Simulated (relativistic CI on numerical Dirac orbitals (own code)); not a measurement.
N+ to Mc+: a trend down a group

These numbers are calculated, not measured: Dirac-Coulomb-Breit CI, KLI orbitals optimised for each configuration, a model potential for QED, unscaled Slater integrals (own radial code, finite nucleus).

Each species is treated in one configuration, given outside its closed core. Radial values are for the open shell of highest l, unscaled and averaged over j; ζ includes the Breit term. Labels give the leading LS character, summed over repeated terms.

| Ion | Configuration | Its lowest level | LS weight (%) | g_J | g√(J(J+1)) | Next level | E (cm⁻¹) | ζ (cm⁻¹) |
| --- | --- | --- | --- | --- | --- | --- | --- | --- |
| N+ | 2p2 | 3P_0 | 100 |  | 0.00 | 3P_1 | 48.792 | 92.61 |
| P+ | 3p2 | 3P_0 | 100 |  | 0.00 | 3P_1 | 165.93 | 312 |
| As+ | 4p2 | 3P_0 | 99 |  | 0.00 | 3P_1 | 1001 | 1630 |
| Sb+ | 5p2 | 3P_0 | 97 |  | 0.00 | 3P_1 | 2790 | 3728 |
| Bi+ | 6p2 | 3P_0 | 86 |  | 0.00 | 3P_1 | 12581 | 12240 |
| Mc+ | 7p2 | 3P_0 | 74 |  | 0.00 | 3P_1 | 43906 | 35640 |

With one configuration, terms of near-neutral atoms and ions can be 10 to 25 % off, and close levels can change places.

ζ grows 385-fold down the group, which carries the coupling from LS towards jj.

Run times: 6 timed runs behind this took 0.08 to 0.3 s of wall time each (median 0.13 s), on one thread (processor not recorded).
